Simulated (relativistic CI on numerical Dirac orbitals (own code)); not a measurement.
# Electric-dipole transitions in Mc CXII

Computed by Dirac-Coulomb-Breit CI, separate exchange-only KLI orbitals for each configuration, QED by a radiative potential, unscaled Slater integrals (own radial code, finite nucleus).

Configuration list (outside the closed core 1s2): 2s², 2s2p, 2p², 2p3s, 2s3s, 2p3p, 2s3p, 2s3d, 2s4s, 2s4p, 2s4d, 2s4f, 3s², 3s3p, 3p². Levels of other configurations are missing.

```csv
λ vac (Å),Lower,Upper,A (s⁻¹),E lower (eV),E upper (eV)
0.3245,2s2p ³P°1 [3],2s3d ³D2 [21],1.17e+16,276.0,38483.2
0.4846,2s2p ³P°2 [5],2s3d ³D3 [25],1.00e+16,13693.5,39277.8
0.4875,2s2p ¹P°1 [6],2s3d ¹D2 [26],9.03e+15,13872.1,39303.8
0.8900,2s2p ³P°2 [5],2p² ³P2 [9],1.35e+15,13693.5,27624.8
0.8930,2s3s ³S1 [11],2p3s ³P°2 [41],1.33e+15,34318.2,48201.8
0.8938,2s² ¹S0 [1],2s2p ¹P°1 [6],1.74e+15,0.0,13872.1
0.8968,2s2p ³P°1 [3],2p² ¹D2 [8],1.32e+15,276.0,14100.9
0.9015,2s2p ¹P°1 [6],2p² ³P2 [9],1.30e+15,13872.1,27624.8
1.3405,2s3p ³P°2 [19],2s4d ³D3 [35],1.07e+15,38434.7,47683.8
1.3415,2s3p ¹P°1 [20],2s4d ¹D2 [37],9.66e+14,38452.0,47693.9
1.3460,2s3d ³D1 [22],2s4f ³F°2 [38],1.97e+15,38484.8,47696.0
1.3462,2s3d ³D2 [21],2s4f ³F°3 [36],2.18e+15,38483.2,47693.4
1.4463,2s3d ³D3 [25],2s4f ³F°4 [39],2.16e+15,39277.8,47850.4
1.4502,2s3d ¹D2 [26],2s4f ¹F°3 [40],2.05e+15,39303.8,47853.3
3.0119,2s3s ³S1 [11],2s3p ³P°2 [19],2.20e+14,34318.2,38434.7
3.0410,2p3s ³P°1 [16],2p3p ³D2 [23],2.00e+14,34619.2,38696.3
3.0509,2p3s ³P°2 [41],2p3p ³D3 [45],2.13e+14,48201.8,52265.7
3.0575,2s3p ³P°1 [13],2s3d ³D2 [21],1.44e+14,34428.1,38483.2
7.3512,2s4s ³S1 [27],2s4p ³P°2 [31],5.25e+13,45638.0,47324.6
7.4495,2s4p ³P°1 [29],2s4d ³D2 [33],4.54e+13,45679.3,47343.6
```

Terms are leading LS components. Brackets give the number of a level in order of energy, since labels repeat. The list gives strong lines, with weight on those to low levels, without lines whose two gauges differ by over a factor of 2.5, among the lowest 48 of 58 levels, so that lines to higher ones, which can be the strongest, are missing. Levels whose partners in the same complex of configurations lie outside the list can be far off, and so can their lines. Rates are taken at the computed energies, electric ones in the length gauge.

At this charge energies of transitions that change n are usually good to better than 1 %, and those within a shell (Δn = 0) to a few per cent.

LS names give the leading component of a level, which can be under half, so a name can repeat, a term be missing and a line seem to break the LS rules.

The calculation behind this took 1.4 s (wall time) on one thread (processor not recorded).
